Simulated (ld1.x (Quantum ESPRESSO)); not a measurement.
## Building the TM potential for curium (Cm) (LDA (PZ), scalar-relativistic).

Cm, norm-conserving Troullier–Martins (Kleinman–Bylander form), made with ld1.x (Quantum ESPRESSO) 7.5 (LDA (PZ), scalar-relativistic). Core [Xe] 4f14 5d10 5f7, reference 6s2 6p6 6d1 7s1.5 7p0.5. Waves: 6s (bound): rc 1.85 bohr; 6p (bound): rc 2.75 bohr; 6d (bound): rc 3.85 bohr. Local part: the d channel. Core correction: a·sin(br)/r model core inside 0.95 bohr.

Occupied shells without a wave of their own: 7p, 7s. They enter only through the test configuration that unscreens the potential, and ld1.x also counts them in the model core charge.

All-electron outer shells of the reference configuration (LDA (PZ), scalar-relativistic, ld1.x):

```
shell  level (eV)  outermost node (bohr)  outermost maximum (bohr)
   5d     -121.84                   0.40                      0.73
   6s      -57.10                   0.71                      1.23
   6p      -26.91                   0.82                      1.49
   5f       -7.73                   0.40                      0.91
   7s       -5.24                   1.60                      3.19
   6d       -2.81                   0.98                      2.25
   7p       -1.58                   2.05                      4.70
```

Task: Does the generator finish with these settings?

Result: Yes, a potential is produced.

Task: Estimate the cutoffs (Ry, on a coarse ladder) from which the occupation-weighted sum of valence levels, in a spherical-Bessel basis at the reference potential, stays within 10 and 1 mRy of its value at 400 Ry.

Result: 45 Ry and 80 Ry.

Task: What does a ghost test show?

Result: No extra level below or beside the all-electron valence levels (s, p, d, f tested).

Task: Which valence shell sets the plane-wave cutoff?

Result: 6s: its level needs 55 Ry to come within 1 mRy, against 18 Ry for 7s.

Task: Tests: 6s2 6p6 6d1 7s2 7p0; 6s2 6p6 6d1 7s1 7p0; 6s2 6p6 6d1 7s0 7p0; 6s2 6p6 6d1 7s1.5 7p0; 6s2 6p6 6d1.5 7s1.5 7p0; 6s2 6p5 6d1 7s2 7p0; 6s2 6p6 6d0 7s0 7p0. Which has the largest error in its energy relative to the reference configuration, and how large is it?

Result: 6s2 6p6 6d0 7s0 7p0, with -4463 meV (all-electron minus pseudo) on +37.73 eV.

ld1.x takes every shell without a wave as core, so the model core holds the 7p, 7s electrons as well and exchange and correlation see them twice. This cancels in the reference configuration, but the file is broken for other ones, and its errors say nothing about a proper core correction.

The run behind this needed 5.4 s (wall time) on one thread (processor not recorded).
